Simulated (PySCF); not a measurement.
Geometry (Å), atoms numbered from 1 in this order:
```xyz
10

Cu    0.3177   -0.8150    0.3618
N     0.3564   -0.8925    2.3297
H    -0.5750   -0.8087    2.7400
H     0.9270   -0.1503    2.7378
H     0.7448   -1.7765    2.6630
Se    0.2889   -0.7944   -1.8837
C    -0.3870    1.0290   -2.1770
H    -1.3939    1.1578   -1.7573
H    -0.4404    1.1906   -3.2629
H     0.2861    1.7832   -1.7470
```

Geometry: PBE0-D3(BJ)/def2-SVP; GIAO shifts from PySCF 2.14, gas phase, non-relativistic, averaged over equivalent atoms.

At PBE/pcSseg-1 (pcSseg-2 on Cu) (178 basis functions, 86 s wall time on 1 thread of an Intel Xeon, shared host):
```tsv
atoms	δ (ppm)
N2	13.8
H3/H4/H5	1.64
H8/H9/H10	1.58
Se6	-344.2
C7	5.1
```

Referencing at the same level of theory: ¹⁵N (σref 265.06) against NH3; ¹H (σref 31.20) and ¹³C (σref 180.03) vs TMS; Me2Se for ⁷⁷Se (σref 1669.66).

Predict the values at PBE0/pcSseg-1 (pcSseg-2 on Cu) on the same geometry.

Answers


| atoms | δ at PBE0/pcSseg-1 (pcSseg-2 on Cu) | change |
| --- | --- | --- |
| N2 | 7.1 | -6.7 |
| H3/H4/H5 | 1.59 | -0.05 |
| H8/H9/H10 | 1.51 | -0.07 |
| Se6 | -383.6 | -39.4 |
| C7 | 3.9 | -1.2 |

Referencing at the same level of theory: NH3 for ¹⁵N (σ = 265.67 ppm); TMS for ¹H (σ = 31.27 ppm), ¹³C (σ = 184.41 ppm); ⁷⁷Se (σ = 1769.71 ppm) vs Me2Se.

The largest change is at Se6 (selenium bonded to C, Cu). Cost: 178 basis functions, 89 s wall time on 1 thread of an Intel Xeon, shared host.

Relativistic effects, spin–orbit coupling among them, are left out; they matter for Se and for the light atoms bonded to it. Experimental scales use liquid or dissolved standards, which lie at an offset from isolated NH3 (liquid NH3: subtract about 20 ppm).
